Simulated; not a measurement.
Reactions of BClFH5OSi2, SMILES `OB[Si](F)([SiH3])Cl`.

Isolated molecules relaxed with PBE0-D4/def2-TZVP; ΔE leaves out vibrations. CBS: MP2 limit from def2 TZ/QZ plus the TZ coupled-cluster correction, frozen cores. This one scheme is used for every species. Functionals use def2-TZVPP. Each species was taken in one conformer, which may not be the lowest. Close contacts that the SMILES don't draw, and that count in the energies: S···B 2.14 Å in `BCSBO`.

```tsv
reaction	PBE-D4 (eV)	CCSD/CBS(def2) (eV)	ωB97X-V (eV)	ωB97M-V (eV)
`OB[Si](F)([SiH3])Cl` + `C=C(O)F` → `O[Si](F)([SiH3])Cl` + `C=C(F)BO`	-1.93	-2.25	-2.08	-2.17
`OB[Si](F)([SiH3])Cl` + NH₃ → `N[Si](F)([SiH3])Cl` + `BO`	-0.78	-0.96	-0.93	-0.98
`OB[Si](F)([SiH3])Cl` + NH₃ → `NBO` + `F[SiH]([SiH3])Cl`	-1.31	-1.43	-1.41	-1.46
`OB[Si](F)([SiH3])Cl` + `OBF` → `OBOBF` + `F[SiH]([SiH3])Cl`	-1.20	-1.40	-1.35	-1.39
`OB[Si](F)([SiH3])Cl` + `CO[SiH](C)F` → `CO[SiH](C)[SiH3]` + `OB[Si](F)(F)Cl`	0.12	0.13	0.13	0.13
`OB[Si](F)([SiH3])Cl` + `[F][AlH][F]` → `O[BH][AlH][F]` + `F[Si](F)([SiH3])Cl`	0.58	0.56	0.54	0.53
`OB[Si](F)([SiH3])Cl` + `BCS` → `BCSBO` + `F[SiH]([SiH3])Cl`	-1.38	-1.23	-1.23	-1.32
`OB[Si](F)([SiH3])Cl` + `NCF` → `OBCF` + `N[Si](F)([SiH3])Cl`	-1.05	-1.28	-1.19	-1.27
`OB[Si](F)([SiH3])Cl` + `B[SiH2]Cl` → `B[SiH2]BO` + `F[Si]([SiH3])(Cl)Cl`	-0.24	-0.13	-0.14	-0.17
```

(1) Give the CCSD(T)/CBS values in the same order. (Best estimate.)

Largest T1 diagnostic: 0.016, for `B[SiH2]BO`.

Answers

(1) The calculation gave: -2.24, -0.94, -1.41, -1.37, 0.13, 0.57, -1.32, -1.25, -0.16 eV.

Wall times of runs on species here (4 to 15 atoms): PBE-D4/def2-TZVPP single point (24 runs), 0.75 to 4.6 s each on 2 to 4 threads, plus one NVIDIA H100 GPU for one of the runs; PBE0-D4/def2-TZVP vibrational analysis (21 runs), 7.5 s to 2.8 min each on 2 to 4 threads. They ran on various AMD EPYC, Arm Neoverse and Intel Xeon processors (where recorded). Some hosts and some GPUs were shared with other jobs. The program was a development build.
